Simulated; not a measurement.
Ionisation ladder of boron, from B to B4+. Each ion is in the ground configuration listed by NIST, and IE = E(next ion) - E(this ion), with E = 0 for the bare nucleus. All-electron calculation, scalar-relativistic Kohn-Sham, PBE, spin-polarised, spherical densities, finite nucleus; open shells are filled with parallel spins first; Fermi nuclear charge, rms radius 2.406 fm. Program: a radial shooting solver on a logarithmic mesh with Libxc functionals.

species  configuration  E (hartree)  IE, Delta-SCF (eV)  <r> HOMO (bohr)  IE, NIST (eV)    kind  error (eV)
B         [He] 2s2 2p1    -24.61300               8.486             2.25          8.298    exp.      +0.188
B+            [He] 2s2    -24.30114              24.613             1.78         25.155    exp.      -0.542
B2+           [He] 2s1    -23.39663              38.304             1.62         37.931    exp.      +0.373
B3+               [He]    -21.98899              258.80            0.326         259.37  theory        -0.6
B4+                1s1    -12.47840              339.55            0.302         340.23  theory        -0.7

Reference values: NIST Atomic Spectra Database (exp. = measured, semi-emp. = semi-empirical, theory = theoretical value adopted there). The ionisation energy per charge of the ion left behind rises most, in proportion, at B3+ ([He]), from 12.768 to 64.699 eV. Against the entries that are not theoretical the mean signed error is +0.4 % and the largest +2.3 %. Open shells are spherical and high-spin; term and fine-structure splittings are not resolved.

Run times: 5 timed runs behind this took 0.02 to 2.8 s of wall time each (median 0.04 s), on one thread (processor not recorded).
